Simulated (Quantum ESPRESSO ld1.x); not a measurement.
Q: The mendelevium ion Md62+, 39 electrons, occupied as [Kr] 4d3. Method: Dirac Kohn-Sham, relativistic LDA (MacDonald-Vosko exchange, VWN5 correlation), spin-unpolarised, spherical densities, point nucleus; open shells fill j = l - 1/2 first; computed with ld1.x of Quantum ESPRESSO 7.5. Some entries of the table are withheld. Estimate them.

orbital  occ.  eigenvalue (eV)  <1/r> (bohr^-1)
1s1/2       2      -148687.610            147.2
2s1/2       2       -31777.498            38.03
2p1/2       2       -30838.652            37.76
2p3/2       4       -24770.009            25.35
3s1/2       2       -10845.156            13.83
3p1/2       2       -10437.003            13.67
3p3/2       4        -8959.758            10.36
3d3/2       4        -8369.835              (1)
3d5/2       6        -8083.669              (2)
4s1/2       2        -5099.193            6.496
4p1/2       2              (3)              (4)
4p3/2       4              (5)              (6)
4d3/2       3        -4154.619            5.116
4d5/2       0        -4056.754            4.903
5s1/2       0        -2944.088            3.700
5p1/2       0        -2854.860            3.643
5p3/2       0        -2631.909            3.129

A: 
(1) 3d3/2 <1/r> (bohr^-1): 10.25
(2) 3d5/2 <1/r> (bohr^-1): 9.652
(3) 4p1/2 eigenvalue (eV): -4916.465
(4) 4p1/2 <1/r> (bohr^-1): 6.392
(5) 4p3/2 eigenvalue (eV): -4417.293
(6) 4p3/2 <1/r> (bohr^-1): 5.235

Time and hardware: the calculation behind this took 0.69 s of wall time on one thread of Intel Xeon at 2.6 GHz. The host was shared with other jobs.
